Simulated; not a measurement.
The same ligand exchange along the group B, Al, Ga, In.

Gas-phase electronic energies from the program, PBE0-D4/def2-TZVP geometries. CCSD(T)/CBS adds triple-zeta CCSD(T) − MP2 to the extrapolated MP2 energy (def2 sets, frozen cores). This one scheme is used for every species. DFT in def2-TZVPP. Elements past krypton have def2 core potentials. For Ga, In outer-core shells are correlated without core-valence functions, which leaves a few kJ/mol of doubt a bond. Scalar relativity is left out up to krypton. Each species was taken in one conformer, which may not be the lowest.

| reaction | ωB97M-V (kJ/mol) | CCSD/CBS(def2) (kJ/mol) | ωB97X-V (kJ/mol) | B97M-V (kJ/mol) |
| --- | --- | --- | --- | --- |
| `ClB(Cl)Cl` + CH₃SH → `CSB(Cl)Cl` + HCl | -3 | -5 | -3 | -5 |
| `[Cl][Al]([Cl])[Cl]` + CH₃SH → `C[S][Al]([Cl])[Cl]` + HCl | 48 | 49 | 49 | 48 |
| `[Cl][Ga]([Cl])[Cl]` + CH₃SH → `C[S][Ga]([Cl])[Cl]` + HCl | 20 | 17 | 21 | 20 |
| `[Cl][In]([Cl])[Cl]` + CH₃SH → `C[S][In]([Cl])[Cl]` + HCl | 21 | 19 | 23 | 22 |

Question: Give the CCSD(T)/CBS values in the same order. (Best estimate.)

Answer: Computed: -8, 46, 14, 15 kJ/mol.

Largest T1 diagnostic: 0.013, for `C[S][In]([Cl])[Cl]`.

Wall-clock times of runs on species here (2 to 8 atoms): PBE0-D4/def2-TZVPP single point (10 runs), 0.2 to 17 s each; PBE0-D4/def2-TZVP vibrational analysis (10 runs), 1.5 s to 4.3 min each. They ran on 2 to 4 threads of various AMD EPYC, Arm Neoverse and Intel Xeon processors (where recorded). Some hosts were shared, so the times are rough. The program was a development build.
